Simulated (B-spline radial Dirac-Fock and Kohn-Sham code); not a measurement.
Cf³²⁺: M5-N45N45 lines in intermediate coupling

System: californium as Cf³²⁺ in the configuration 1s2 2s2 2p6 3s2 3p6 3d10 4s2 4p6 4d10 4f14 5s2 5p4.

Input of the calculation (task.json; shells as n, l, electrons):

```json
{"items": [{
  "Z": 98,
  "q": 32,
  "cfg": [[1, 0, 2], [2, 0, 2], [2, 1, 6], [3, 0, 2], [3, 1, 6], [3, 2, 10], [4, 0, 2], [4, 1, 6], [4, 2, 10], [4, 3, 14], [5, 0, 2], [5, 1, 4]],
  "A": 251,
  "rrms": 5.8435,
  "do": ["binding", "quiet", "double"]
}]}
```

Command: `python xray_run.py task.json out`

The computed values come from a B-spline atomic structure program: relaxed Dirac-Fock hole states (ΔSCF) with Breit and QED corrections and a finite nucleus. The two-hole levels come from diagonalising the Coulomb interaction among the jj configurations; intensities are independent-particle Coulomb rates. Kinetic energies are from the vacuum level. No correlation. Open outer shells are spectators and are not coupled to the holes.

```tsv
kinetic energy (eV)	J	leading jj holes (weight)	leading LS term (weight)	intensity (%)
1292.2	0	N4N4 (0.99)	³P0 (0.53)	0.2
1305.5	2	N4N4 (1.00)	³F2 (0.63)	0.5
1362.2	4	N4N5 (1.00)	¹G4 (0.84)	21.4
1363.1	1	N4N5 (1.00)	³P1 (1.00)	6.4
1365.3	2	N4N5 (1.00)	³P2 (0.51)	9.9
1370.6	3	N4N5 (1.00)	³F3 (1.00)	10.4
1415.5	0	N5N5 (0.99)	¹S0 (0.53)	5.6
1426.7	2	N5N5 (1.00)	¹D2 (0.49)	18.9
1431.4	4	N5N5 (1.00)	³F4 (0.84)	26.7
```

The strongest line, by its leading LS label ³F4, lies at 1431.4 eV. The mean weight of the leading component is 1.00 in jj and 0.71 in LS coupling, so jj labels describe these levels better.
